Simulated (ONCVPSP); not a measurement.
**What the settings do to the ONCV potential of plutonium (Pu)**

Base potential:

* Element: Pu (Z = 94)
* Generator: ONCVPSP 4.0.1
* Type: optimised norm-conserving Vanderbilt (ONCV)
* Functional: PBEsol
* Relativity: scalar-relativistic
* Frozen core: [Xe] 4f14 5d10
* Valence charge: 16
* Reference configuration: 5f6 6s2 6p6 7s1 (charge +1)
* Partial waves: 6s+7s: rc 2.05 bohr, ncon 3, nbas 6, qcut 4.8 1/bohr, 2 projectors; 6p: rc 2.15 bohr, ncon 4, nbas 8, qcut 6.6 1/bohr, 2 projectors, debl 3.2 Ha; d scattering state at 0.1 Ha: rc 2.25 bohr, ncon 4, nbas 8, qcut 5 1/bohr, 2 projectors, debl 2.7 Ha; 5f: rc 1.40 bohr, ncon 3, nbas 8, qcut 14.1 1/bohr, 2 projectors, debl 1.4 Ha
* Local potential: polynomial inside 0.95 bohr (lpopt 5, dvloc0 0 Ha)
* Core correction: Teter function, parameters optimised by the program

In the d channel the program set the typed energies aside and used 0.050, 2.750 Ha.

All-electron outer shells of the reference configuration (PBEsol, scalar-relativistic, ld1.x):

```tsv
shell	level (eV)	outermost node (bohr)	outermost maximum (bohr)
6s	-55.30	0.75	1.29
6p	-28.64	0.85	1.56
7s	-8.93	1.69	3.30
5f	-8.15	0.42	0.99
```

Cutoffs, loose and tight: the cutoffs (Ha) at which the residual kinetic energy of the hardest occupied pseudo-wave falls to 1 and 0.1 mHa per electron. They do not see the model core or the augmentation charge, which bear on the density cutoff. Test errors are all-electron minus pseudo excitation energies from the reference, over the configurations 5f6 6s2 6p6 7s2; 5f6 6s2 6p6 7s0; 5f5 6s2 6p6 7s0; 5f6 6s2 6p5 7s2. A dash means not determined; rows that change the core or the reference have their own tests.

A true bound ghost makes a file unfit for plane-wave use even where its test errors are small: the radial tests pick states by their node count and pass the ghost by.

| change | outcome | cutoff, loose | cutoff, tight | bound ghosts | GHOST(+) flags above zero | largest test error (meV) |
| --- | --- | --- | --- | --- | --- | --- |
| base | generated, projector energies reset by the program | 61 Ha | 70 Ha | s, p | s, d | -59 |
| s: qcut 3.1 | generated, projector energies reset by the program | 61 Ha | 70 Ha | s, p | d | -67 |
| s: qcut 3.8 | generated, projector energies reset by the program | 61 Ha | 70 Ha | s, p | d | -64 |
| s: qcut 4.4 | generated, projector energies reset by the program | 61 Ha | 70 Ha | s, p | s, d | -61 |
| s: qcut 5.2 | generated, projector energies reset by the program | 61 Ha | 70 Ha | s, p | s, d | -57 |
| s: qcut 5.8 | generated, projector energies reset by the program | 61 Ha | 70 Ha | s, p | s, d | -55 |
| s: qcut 6.3 | generated, projector energies reset by the program | 61 Ha | 70 Ha | s, p | s, d | -53 |

(1) What comes out with this change to the base: s: qcut 6.9?

Results:

(1) outcome: failed: ERROR pspot: first pseudo wave function has node, program will stop. Cause: the optimised pseudo-wave of the first projector has a node, so the radial equation cannot be inverted for a potential.

Reading the sweep of the qcut of the s channel (base included, trends over the rows without a ghost): Bound ghosts are found at 3.1, 3.8, 4.4, 4.8, 5.2, 5.8, 6.3 1/bohr. Every judged row has one, so this setting neither creates nor removes them. The generation fails at 6.9 1/bohr.

Run times: 8 timed runs behind this (1 unconverged or failed) lasted 0.35 to 14 s of wall time each (median 13 s), on one thread (processor not recorded).
